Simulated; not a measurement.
Values are calculated unless marked as measured or tabulated.
Species: a nucleus of charge 88.4 with 88 electrons. Configuration: [Rn] 7s2. Code: a radial shooting solver on a logarithmic mesh with Libxc functionals. Model: Dirac Kohn-Sham, BLYP, spin-unpolarised, spherical densities, finite nucleus; Fermi nuclear charge, rms radius 5.6697 fm.

Spin-orbit splittings of the eigenvalues, e(l+1/2) - e(l-1/2), with zeta = 2 splitting/(2l+1) and mean radii in bohr:

| shell | occ. | splitting (eV) | zeta (eV) | <r> j=l-1/2 | <r> j=l+1/2 |
|---|---|---|---|---|---|
| 2p | 6 | 3145 | 2096 | 0.04885 | 0.05859 |
| 3p | 6 | 716.6 | 477.8 | 0.1470 | 0.1646 |
| 3d | 10 | 148.3 | 59.34 | 0.1423 | 0.1475 |
| 4p | 6 | 182.9 | 121.9 | 0.3404 | 0.3761 |
| 4d | 10 | 33.95 | 13.58 | 0.3751 | 0.3861 |
| 4f | 14 | 8.486 | 2.424 | 0.3814 | 0.3870 |
| 5p | 6 | 40.54 | 27.03 | 0.7598 | 0.8408 |
| 5d | 10 | 5.797 | 2.319 | 0.9654 | 0.9959 |
| 6p | 6 | 6.098 | 4.066 | 1.868 | 2.117 |

Run time: the run behind this needed 0.16 s of wall time on one thread (processor not recorded).
